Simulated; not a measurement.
The numbers below are computed, except where a source is named.
Ra XLVII, configuration [Kr] 4d6 (the NIST ground configuration). Code: a radial shooting solver on a logarithmic mesh with Libxc functionals. Model: Dirac Kohn-Sham, PBE, spin-unpolarised, spherical densities, finite nucleus; open shells fill j = l - 1/2 first; Fermi nuclear charge, rms radius 5.7211 fm.

Unscreened Slater integrals over Kohn-Sham orbitals (eV). Large and small components are both included.

| integral | value |
|---|---|
| F0(4d5/2,4d5/2) | 72.848 |
| F2(4d5/2,4d5/2) | 37.012 |
| F4(4d5/2,4d5/2) | 25.224 |
| F0(4d5/2,4d3/2) | 73.628 |
| F2(4d5/2,4d3/2) | 37.313 |
| G2(4d5/2,4d3/2) | 37.027 |
| G4(4d5/2,4d3/2) | 25.247 |
| F0(4d5/2,4p3/2) | 72.158 |
| F2(4d5/2,4p3/2) | 36.745 |
| G1(4d5/2,4p3/2) | 45.099 |
| G3(4d5/2,4p3/2) | 29.051 |
| F0(4d5/2,4p1/2) | 75.009 |
| G3(4d5/2,4p1/2) | 30.372 |
| F0(4d3/2,4d3/2) | 74.446 |
| F2(4d3/2,4d3/2) | 37.684 |
| F0(4d3/2,4p3/2) | 72.900 |
| F2(4d3/2,4p3/2) | 36.951 |
| G1(4d3/2,4p3/2) | 44.645 |
| G3(4d3/2,4p3/2) | 28.863 |
| F0(4d3/2,4p1/2) | 75.884 |
| G1(4d3/2,4p1/2) | 48.660 |
| F0(4p3/2,4p3/2) | 71.723 |
| F2(4p3/2,4p3/2) | 37.131 |
| F0(4p3/2,4p1/2) | 74.429 |
| G2(4p3/2,4p1/2) | 36.824 |
| F0(4p1/2,4p1/2) | 77.659 |

The calculation behind this needed 0.15 s of wall time on one thread (processor not recorded).
